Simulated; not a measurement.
Caution: the unrestricted state is spin-contaminated.  The multiplicity was assumed; other spin states weren't computed.

B3LYP has the VWN-RPA correlation part, as in Gaussian. 

FeH10NO6 (charge +2) (charge 2, multiplicity 4)

The numbers are results of an electronic-structure code with B3LYP-D3(BJ)/def2-TZVP // PBE-D3(BJ)/def2-SVP, not measurements.

- highest occupied spin orbital = -15.65 eV
- charge on the central atom (Mulliken) = 0.91 e
- total energy = -48316.43 eV
- cost = about 10 core-minutes (a rough figure)

```xyz
18

Fe     0.0003    -0.0113     0.4075
N      0.0164    -0.0539     2.1563
O      0.0277    -0.0777     3.3021
O      2.1230    -0.0150    -0.0419
H      2.6890     0.7581     0.1639
H      2.6834    -0.7989     0.1367
O     -2.1310     0.0131    -0.0019
H     -2.6925    -0.7703     0.1758
H     -2.6883     0.7864     0.2261
O      0.0132     2.0765     0.1458
H      0.0230     2.8256     0.7772
H      0.0032     2.4587    -0.7559
O     -0.0188    -2.0839     0.0427
H     -0.0255    -2.4218    -0.8766
H     -0.0171    -2.8629     0.6369
O     -0.0207     0.0437    -1.7754
H     -0.8165     0.0648    -2.3448
H      0.7631     0.0510    -2.3615
```
Charge +2, spin multiplicity 4.
